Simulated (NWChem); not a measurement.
Species: BNH₃Cl₃; SMILES of its parts ClB(Cl)Cl.N

```xyz
8

B      0.0000     0.0000     0.0924
Cl     1.2834    -1.2340    -0.3688
Cl     0.4270     1.7285    -0.3688
Cl    -1.7104    -0.4945    -0.3688
N      0.0000     0.0000     1.7284
H     -0.6989     0.6721     2.0826
H      0.9315     0.2693     2.0826
H     -0.2326    -0.9414     2.0826
```
Atoms are numbered in this order, from 1.

All runs: NWChem. Geometry: optimised at PBE-D3(BJ)/def2-SVP. Level MN15/def2-SVP: energy and gradient on several grids; changes count from the extra-fine grid, which is no exact limit either.

```tsv
grid	size of the energy change (μHa)	largest change of a gradient component (μHa/bohr)	time, medium = 1 (rough)
xcoarse	3000	900	about 1
coarse	10	200	about 1
medium	20	< 30	about 1
fine	< 10	40	about 1
xfine	< 10	< 30	2
```
